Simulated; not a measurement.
I3Si (SMILES I[Si](I)I), doublet, geometry from GFN2-xTB (all electrons, no relativity); WB97X/STO-3G run with an electronic-structure code.

This input is right and runs as meant.

Here is a job for the program.
Input:
```yaml
crystal:
  periodic: [false, false, false]
  atoms:
    - {symbol: I, position_ang: [-1.93127252, -1.33453319, -0.03701836]}
    - {symbol: Si, position_ang: [0.01593701, -0.00484828, 0.77588505]}
    - {symbol: I, position_ang: [2.11920502, -1.00358043, -0.11814888]}
    - {symbol: I, position_ang: [-0.19214227, 2.33939430, -0.04978353]}
basis:
  gaussian:
    orbitals: STO-3G
hamiltonian:
  xc: {name: wB97X}
magnetization: {spin_polarized: true, initial_magnetization: 1}
```

It converges to -20845.28765 Eh.

Edit:
```diff
 crystal:
-  periodic: [false, false, false]
   atoms:
```

Question: Predict the outcome of the edited job.

Answer: periodic was left out. The program stops before any SCF cycle: `Error: YAML parse error: error: line 2 column 3: crystal: missing field 'lattice' (a structure is typed as 'lattice' and 'atoms', a molecule's as 'atoms' in Å alone, or read from a run's directory, 'checkpoint')`.

Edit:
```diff
 crystal:
-  periodic: [false, false, false]
+  periodic: [true, true, true]
   atoms:
```

Question: What does the program do after this edit?

Answer: periodic was left true beside a Gaussian basis. The program stops before any SCF cycle: `Error: YAML parse error: error: line 2 column 3: crystal: missing field 'lattice' (a structure is typed as 'lattice' and 'atoms', a molecule's as 'atoms' in Å alone, or read from a run's directory, 'checkpoint')`.
